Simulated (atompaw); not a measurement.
## LDA (PW92) PAW (atompaw) dataset for B (Z = 5), scalar-relativistic all-electron reference.

boron (B), PAW, made with atompaw 4.2.0.5 (LDA (PW92), scalar-relativistic). Core [He], reference 2s2 2p1. Waves: 2s (bound); 2s channel at -0.3 Ry; 2p (bound); 2p channel at 0.1 Ry; 3d channel at 0.45 Ry; 3d channel at 0.95 Ry. Local part: bessel scheme, radius 3.00 bohr. Core correction: smooth core density matched at 1.85 bohr. Augmentation charge: sinc compensation charge, radius 2.55 bohr; PAW radius 3.00 bohr; waves and projectors: bloechl.

All-electron outer shells of the reference configuration (LDA (PW92), scalar-relativistic, ld1.x):

```tsv
shell	level (eV)	outermost node (bohr)	outermost maximum (bohr)
1s	-178.67	–	0.21
2s	-9.38	0.46	1.52
2p	-3.72	–	1.55
```

Calculated quality:

```
Cutoffs needed                                           : 8 Ry and 12 Ry (the cutoffs (Ry, on a coarse ladder) from which the occupation-weighted sum of valence levels, in a spherical-Bessel basis at the reference potential, stays within 10 and 1 mRy of its value at 400 Ry)
Ghost test                                               : no extra level below or beside the all-electron valence levels (s, p, d, f tested) (spherical-Bessel basis up to 400 Ry, 20 bohr box)
Lowest eigenvalue of the overlap operator                : 0.00 (d channel)
Overlap eigenvalues printed by atompaw (projector basis) : 0.00129, 0.00544, 0.0184, 1.03, 2.9, 4.91
Share of each valence orbital outside the PAW sphere     : 2s 12 %, 2p 23 %
```

Generation and tests took about 0.81 s on one core of a shared server CPU.
